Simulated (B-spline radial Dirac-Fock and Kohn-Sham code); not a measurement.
**Form factor and incoherent scattering function of At²²⁺**

System: At²²⁺ in the configuration [Kr] 4d10 4f14 5s2 5p1.

Model: relativistic Hartree-Fock (Dirac-Fock) wave functions, averaged over the configuration. Program: an atomic code on a B-spline grid. f₀ is the Fourier transform of the spherical electron density, S the Waller-Hartree incoherent function, and s = sin θ/λ.

```tsv
s (Å⁻¹)	f₀	S
0	63.000	0.000
0.05	62.849	0.136
0.1	62.401	0.534
0.15	61.666	1.173
0.2	60.665	2.017
0.25	59.422	3.023
0.3	57.966	4.149
0.35	56.331	5.351
0.4	54.552	6.595
0.45	52.662	7.852
0.5	50.695	9.103
0.6	46.654	11.544
0.7	42.642	13.885
0.8	38.811	16.128
0.9	35.262	18.278
1	32.046	20.333
1.1	29.181	22.284
1.2	26.666	24.128
1.4	22.601	27.516
1.6	19.633	30.587
1.8	17.494	33.420
2	15.926	36.035
2.5	13.214	41.501
3	11.012	45.443
3.5	9.034	48.294
4	7.442	50.482
5	5.538	53.694
6	4.640	55.914
```

f₀ starts at the number of electrons, 63, and has fallen to half at s ≈ 1.02 Å⁻¹. The sum of ⟨r²⟩ over the electrons is 8.205 bohr².

Values without a named source are computed, but for edge energies of neutral atoms, which are taken from tables.
